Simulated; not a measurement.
Task: Coulomb parameter of the 4f shell of the promethium ion Pm3+ in the model configuration [Xe] 4f3 6p1, as a second difference U = [E(n + 0.25) + E(n - 0.25) - 2 E(n)] / (0.25)^2 with all orbitals relaxed. "Bare": the charge of the atom changes with n. "Screened": the 6p shell takes up the change at fixed total charge, which measures U(4f,4f) + U(6p,6p) - 2 U(4f,6p). All-electron calculation, scalar-relativistic Kohn-Sham, PBE, spin-unpolarised, spherical densities, point nucleus. Program: a radial shooting solver on a logarithmic mesh with Libxc functionals. Estimate both.

Result: U(bare) = 19.419 eV, U(screened by 6p) = 9.341 eV, against the Slater integral F0(4f,4f) = 28.673 eV with frozen orbitals.

Cost: 5 timed runs behind this took 0.13 to 0.14 s of wall time each (median 0.14 s), on one thread (processor not recorded).
